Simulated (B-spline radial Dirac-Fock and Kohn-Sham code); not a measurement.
# Magnetic form factor of the 3d shell of Am⁷⁴⁺

System: the Am⁷⁴⁺ ion, [Ar] 3d3.

Calculated with an atomic code on a B-spline grid, using Dirac-Fock orbitals of the configuration average with a finite nucleus. ⟨j_K⟩ is the integral of the 3d radial density with the spherical Bessel function j_K(4πsr), s = sin θ/λ.

```
s (Å⁻¹)    ⟨j0⟩    ⟨j2⟩    ⟨j4⟩
      0  1.0000  0.0000  0.0000
   0.09  0.9990  0.0004  0.0000
   0.11  0.9984  0.0006  0.0000
   0.13  0.9978  0.0009  0.0000
   0.16  0.9967  0.0013  0.0000
   0.19  0.9953  0.0019  0.0000
   0.23  0.9932  0.0027  0.0000
   0.27  0.9906  0.0037  0.0000
   0.33  0.9860  0.0056  0.0000
    0.4  0.9795  0.0082  0.0000
   0.48  0.9706  0.0117  0.0001
   0.57  0.9588  0.0163  0.0001
   0.69  0.9402  0.0236  0.0002
   0.83  0.9147  0.0335  0.0005
   0.99  0.8808  0.0464  0.0009
   1.19  0.8324  0.0644  0.0019
   1.43  0.7672  0.0879  0.0037
```

Radial moments of the shell: ⟨r²⟩ = 0.01757, ⟨r⁴⟩ = 0.0005147, ⟨r⁶⟩ = 2.264e-05 in powers of bohr.
